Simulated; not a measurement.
Reactions of `N[SiH](F)[SiH2]O`.

Computed with an electronic-structure code on PBE0-D4/def2-TZVP structures; ΔE is electronic, products minus reactants. CCSD(T)/CBS is the MP2 limit (def2-TZVPP, def2-QZVPP) plus CCSD(T) − MP2 in def2-TZVPP, frozen cores. This one scheme is used for every species. DFT in def2-TZVPP. Elements past krypton have def2 core potentials. For Br, Sb, Te outer-core shells are correlated without core-valence functions, which leaves a few kJ/mol of doubt a bond. Scalar relativity is left out up to krypton. Each species was taken in one conformer, which may not be the lowest. Close contacts that the SMILES don't draw, and that count in the energies: Al···F 2.03 Å in `N[SiH](F)[CH2][AlH2]`.

| reaction | CCSD/CBS(def2) (eV) | PBE-D4 (eV) | HF/CBS(def2) (eV) | ωB97X-V (eV) | CCSD(T)/CBS(def2) (eV) |
| --- | --- | --- | --- | --- | --- |
| `N[SiH](F)[SiH2]O` + HBr → `N[SiH](F)Br` + silanol | -1.26 | -1.02 | -1.42 | -1.19 | -1.24 |
| `N[SiH](F)[SiH2]O` + `F[SiH]` → `N[SiH](F)[SiH2]F` + `O[SiH]` | -0.19 | -0.19 | -0.19 | -0.19 | -0.19 |
| `N[SiH](F)[SiH2]O` + `OC1=NC1` → `O[SiH2]C1=NC1` + `N[SiH](O)F` | -2.11 | -1.59 | -2.17 | -1.87 | -2.07 |
| `N[SiH](F)[SiH2]O` + `N=C=O` → `O=C=N[SiH2]O` + `N[SiH2]F` | -1.35 | -1.01 | -1.62 | -1.25 | -1.30 |
| `N[SiH](F)[SiH2]O` + `[AlH2][CH2]OCS` → `O[SiH2]OCS` + `N[SiH](F)[CH2][AlH2]` | -2.88 | -2.59 | -2.82 | -2.79 | -2.89 |
| `N[SiH](F)[SiH2]O` + `C[Si](O)(O)O` → `O[SiH2]C[Si](O)(O)O` + `N[SiH2]F` | -0.46 | -0.31 | -0.45 | -0.43 | -0.47 |
| `N[SiH](F)[SiH2]O` + `CO[SiH](C)N` → `CO[Si@@H](N)[Si@H](N)F` + `C[SiH2]O` | -0.02 | -0.03 | 0.01 | -0.03 | -0.03 |
| `N[SiH](F)[SiH2]O` + `NC[O][SbH2]` → `N[SiH](F)[O][SbH2]` + `NC[SiH2]O` | -2.10 | -1.71 | -2.23 | -1.96 | -2.06 |
| `N[SiH](F)[SiH2]O` + `C[Te]C(C)=S` → `C[Te][SiH](N)F` + `CC(=S)[SiH2]O` | -0.86 | -0.59 | -1.06 | -0.84 | -0.80 |
| `N[SiH](F)[SiH2]O` + H₂O → `N[SiH](O)F` + silanol | -1.41 | -1.11 | -1.70 | -1.36 | -1.37 |

Largest T1 diagnostic: 0.018, for `N=C=O`.

Wall-clock times of runs on species here (2 to 16 atoms): PBE-D4/def2-TZVPP single point (28 runs), 0.25 to 7 s each on 2 to 4 threads, plus one NVIDIA H100 GPU for 3 of the runs; PBE0-D4/def2-TZVP vibrational analysis (20 runs), 0.8 s to 3.7 min each on 2 to 4 threads, plus one NVIDIA H100 GPU for one of the runs. They ran on various AMD EPYC, Arm Neoverse and Intel Xeon processors (where recorded). Some hosts and some GPUs were shared, so the times are rough. The program was a development build.
